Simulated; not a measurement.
Reactions of C3H10BN (`BCC(C)N`).

Isolated molecules relaxed with PBE0-D4/def2-TZVP; ΔE leaves out vibrations. CCSD(T)/CBS is the MP2 limit (def2-TZVPP, def2-QZVPP) plus CCSD(T) − MP2 in def2-TZVPP, frozen cores. This one scheme is used for every species. DFT in def2-TZVPP. For Br, Ge outer-core shells are correlated without core-valence functions, which leaves a few kJ/mol of doubt a bond. Scalar relativity is left out up to krypton. Each species was taken in one conformer, which may not be the lowest. Close contacts that the SMILES don't draw, and that count in the energies: Br···B 2.28 Å in `BC(F)Br`.

```tsv
reaction	HF/CBS(def2) (kcal/mol)	ωB97M-V (kcal/mol)	PBE0-D4 (kcal/mol)	CCSD/CBS(def2) (kcal/mol)	CCSD(T)/CBS(def2) (kcal/mol)
`BCC(C)N` + H–F → `CC(N)F` + `BC`	-8.3	-4.0	-3.0	-1.0	-0.4
`BCC(C)N` + `CC(F)Br` → `BC(F)Br` + `CCC(C)N`	6.0	0.1	-1.5	1.4	0.1
`BCC(C)N` + `C=C(F)Cl` → `B/C=C(\F)Cl` + `CC(C)N`	-9.9	-9.4	-10.3	-8.9	-9.3
`BCC(C)N` + `C[O][AlH][NH2]` → `B[NH][AlH][O]C` + `CC(C)N`	-26.7	-30.4	-30.9	-29.4	-30.3
`BCC(C)N` + `B1[SiH2]S1` → `B[SiH]1BS1` + `CC(C)N`	2.3	1.8	-0.8	0.8	0.2
`BCC(C)N` + `N[SiH3]` → `BCN[SiH3]` + `CCN`	9.3	11.4	10.5	11.9	12.2
`BCC(C)N` + `CNCN` → `BN(C)CN` + `CC(C)N`	-34.9	-37.6	-37.7	-37.3	-38.1
`BCC(C)N` + `COC(C)=O` → `BOC(C)=O` + `CCC(C)N`	-36.0	-35.3	-34.5	-36.2	-36.2
`BCC(C)N` + `C[CH2][Ge][OH]` → `C[CH2][Ge][O]C` + `BCCN`	11.5	15.3	14.8	15.3	15.6
```

Largest T1 diagnostic: 0.020, for `B[SiH]1BS1`.

Wall times of runs on species here (2 to 16 atoms): PBE0-D4/def2-TZVPP single point (24 runs), 0.15 to 7.5 s each on 2 to 4 threads, plus one NVIDIA H100 GPU for one of the runs; PBE0-D4/def2-TZVP vibrational analysis (20 runs), 1.2 s to 4 min each on 2 to 4 threads, plus one NVIDIA H100 GPU for one of the runs. They ran on various AMD EPYC, Arm Neoverse and Intel Xeon processors (where recorded). Some hosts and some GPUs were shared with other jobs. The program was a development build.
